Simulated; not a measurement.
Reactions of `[F][Ge][Cl]`.

Isolated molecules relaxed with PBE0-D4/def2-TZVP; ΔE leaves out vibrations. CBS: MP2 limit from def2 TZ/QZ plus the TZ coupled-cluster correction, frozen cores. This one scheme is used for every species, atoms too. DFT in def2-TZVPP. B3LYP here is the variant with VWN-RPA as its local correlation; programs differ in this. Open shells (•) are unrestricted, without spin–orbit coupling. Spin–orbit coupling would lower the free atoms: a little for Cl, F; clearly for Ge. Bonds to Br, Ge are less sure, by a few kJ/mol each and by 10 to 20 or more in all where they break to atoms, as the def2 sets lack core-valence functions. Scalar relativity is left out up to krypton. Each species was taken in one conformer, which may not be the lowest.

```
                                                          reaction  CCSD(T)/CBS(def2) (kcal/mol)
                         `[F][Ge][Cl]` + HBr → `[F][Ge][Br]` + HCl                          -1.7
                 `[F][Ge][Cl]` + `NCBO` → `[NH2][Ge][Cl]` + `OBCF`                          16.3
                                    `[F][Ge][Cl]` → Cl• + F• + Ge•                         226.2
                        `[F][Ge][Cl]` + NH₃ → `[NH2][Ge][F]` + HCl                             ?
`[F][Ge][Cl]` + `[SiH3]N[SiH3]` → `[F][Ge][N]([SiH3])[SiH3]` + HCl                             ?
                      `[F][Ge][Cl]` + CH₃OH → `C[O][Ge][Cl]` + H–F                             ?
              `[F][Ge][Cl]` + `O[SiH3]` → `[F][Ge][O][SiH3]` + HCl                           2.5
       `[F][Ge][Cl]` + `CC(C)(O)F` → `[CH3][Ge][Cl]` + `CC(O)(F)F`                          30.1
                    `[F][Ge][Cl]` + `CNC` → `C[N](C)[Ge][F]` + HCl                           7.7
```

(1) Fill in the missing values. (Estimate.)

Largest T1 diagnostic: 0.015, for `C[N](C)[Ge][F]`.

## Answers

(1) Computed: `[F][Ge][Cl]` + NH₃ → `[NH2][Ge][F]` + HCl: +11.9 kcal/mol; `[F][Ge][Cl]` + `[SiH3]N[SiH3]` → `[F][Ge][N]([SiH3])[SiH3]` + HCl: +8.1 kcal/mol; `[F][Ge][Cl]` + CH₃OH → `C[O][Ge][Cl]` + H–F: +2.6 kcal/mol.

Wall-clock times of runs on species here (2 to 12 atoms): PBE0-D4/def2-TZVPP single point (21 runs), 0.15 to 4.3 s each on 2 to 8 threads; CCSD(T)/def2-TZVPP single point (21 runs), 0.25 s to 3.5 min each on 2 to 8 threads, plus one NVIDIA H100 GPU for 2 of the runs; PBE0-D4/def2-TZVP relaxation (21 runs), 0.65 to 63 s each on 2 to 8 threads; PBE0-D4/def2-TZVP vibrational analysis (20 runs), 1.2 s to 2.8 min each on 2 to 8 threads. They ran on various AMD EPYC, Arm Neoverse and Intel Xeon processors (where recorded). Some hosts and some GPUs were shared with other jobs. The program was a development build.
